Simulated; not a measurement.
All-electron atom: Rg in [Rn] 5f14 6d10 7s1 (a chosen configuration; the ground configuration is not known).

Calculated with a radial shooting solver on a logarithmic mesh with Libxc functionals: Dirac Kohn-Sham, OLYP, spin-unpolarised, spherical densities, point nucleus.

Energy parts (eV):
total: -1261515.32
kinetic: 1824691.54
electron-nucleus: -3518008.68
Hartree: 451037.34
exchange-correlation: -19235.53

Orbitals (lengths in bohr, moments of r in powers of bohr; r(90%) holds 90 % of the orbital's charge):
[
 {"orbital": "1s1/2", "occ.": "2", "eigenvalue (eV)": "-188143.1", "r(90%)": "0.0189", "small-component weight": "2.04e-01"},
 {"orbital": "2s1/2", "occ.": "2", "eigenvalue (eV)": "-38073.08", "r(90%)": "0.0658", "small-component weight": "5.02e-02"},
 {"orbital": "2p1/2", "occ.": "2", "eigenvalue (eV)": "-36851.87", "r(90%)": "0.0558", "small-component weight": "5.03e-02"},
 {"orbital": "2p3/2", "occ.": "4", "eigenvalue (eV)": "-26499.17", "r(90%)": "0.0735", "small-component weight": "3.81e-02"},
 {"orbital": "3s1/2", "occ.": "2", "eigenvalue (eV)": "-10160.92", "r(90%)": "0.161", "small-component weight": "1.76e-02"},
 {"orbital": "3p1/2", "occ.": "2", "eigenvalue (eV)": "-9623.385", "r(90%)": "0.154", "small-component weight": "1.75e-02"},
 {"orbital": "3p3/2", "occ.": "4", "eigenvalue (eV)": "-7123.635", "r(90%)": "0.186", "small-component weight": "1.39e-02"},
 {"orbital": "3d3/2", "occ.": "4", "eigenvalue (eV)": "-6372.256", "r(90%)": "0.165", "small-component weight": "1.38e-02"},
 {"orbital": "3d5/2", "occ.": "6", "eigenvalue (eV)": "-5942.640", "r(90%)": "0.173", "small-component weight": "1.30e-02"},
 {"orbital": "4s1/2", "occ.": "2", "eigenvalue (eV)": "-2879.683", "r(90%)": "0.333", "small-component weight": "6.83e-03"},
 {"orbital": "4p1/2", "occ.": "2", "eigenvalue (eV)": "-2628.631", "r(90%)": "0.332", "small-component weight": "6.71e-03"},
 {"orbital": "4p3/2", "occ.": "4", "eigenvalue (eV)": "-1918.893", "r(90%)": "0.391", "small-component weight": "5.30e-03"},
 {"orbital": "4d3/2", "occ.": "4", "eigenvalue (eV)": "-1554.617", "r(90%)": "0.388", "small-component weight": "5.08e-03"},
 {"orbital": "4d5/2", "occ.": "6", "eigenvalue (eV)": "-1439.563", "r(90%)": "0.404", "small-component weight": "4.79e-03"},
 {"orbital": "4f5/2", "occ.": "6", "eigenvalue (eV)": "-960.7728", "r(90%)": "0.387", "small-component weight": "4.44e-03"},
 {"orbital": "4f7/2", "occ.": "8", "eigenvalue (eV)": "-927.0341", "r(90%)": "0.394", "small-component weight": "4.32e-03"},
 {"orbital": "5s1/2", "occ.": "2", "eigenvalue (eV)": "-734.5218", "r(90%)": "0.648", "small-component weight": "2.57e-03"},
 {"orbital": "5p1/2", "occ.": "2", "eigenvalue (eV)": "-625.3075", "r(90%)": "0.666", "small-component weight": "2.45e-03"},
 {"orbital": "5p3/2", "occ.": "4", "eigenvalue (eV)": "-423.5736", "r(90%)": "0.786", "small-component weight": "1.88e-03"},
 {"orbital": "5d3/2", "occ.": "4", "eigenvalue (eV)": "-272.0242", "r(90%)": "0.848", "small-component weight": "1.64e-03"},
 {"orbital": "5d5/2", "occ.": "6", "eigenvalue (eV)": "-243.4980", "r(90%)": "0.886", "small-component weight": "1.52e-03"},
 {"orbital": "5f5/2", "occ.": "6", "eigenvalue (eV)": "-65.8008", "r(90%)": "1.09", "small-component weight": "1.09e-03"},
 {"orbital": "5f7/2", "occ.": "8", "eigenvalue (eV)": "-59.9522", "r(90%)": "1.12", "small-component weight": "1.04e-03"},
 {"orbital": "6s1/2", "occ.": "2", "eigenvalue (eV)": "-126.5584", "r(90%)": "1.34", "small-component weight": "7.46e-04"},
 {"orbital": "6p1/2", "occ.": "2", "eigenvalue (eV)": "-88.5340", "r(90%)": "1.45", "small-component weight": "6.44e-04"},
 {"orbital": "6p3/2", "occ.": "4", "eigenvalue (eV)": "-48.1282", "r(90%)": "1.81", "small-component weight": "4.23e-04"},
 {"orbital": "6d3/2", "occ.": "4", "eigenvalue (eV)": "-8.0459", "r(90%)": "2.68", "small-component weight": "2.21e-04"},
 {"orbital": "6d5/2", "occ.": "6", "eigenvalue (eV)": "-5.2792", "r(90%)": "3.01", "small-component weight": "1.83e-04"},
 {"orbital": "7s1/2", "occ.": "1", "eigenvalue (eV)": "-8.2855", "r(90%)": "3.80", "small-component weight": "9.86e-05"},
 {"orbital": "7p1/2", "occ.": "0", "eigenvalue (eV)": "-2.1666", "r(90%)": "6.07", "small-component weight": "4.29e-05"}
]

The highest occupied level is 6d5/2 at -5.279 eV. The density falls to 0.001 e/bohr^3 at r = 4.35 bohr. Summed over all electrons, <r^2> = 78.29 bohr^2, which gives a Langevin (diamagnetic) susceptibility term of -62 x 10^-6 cm^3/mol.

The calculation behind this took 0.29 s of wall time on one thread (processor not recorded).
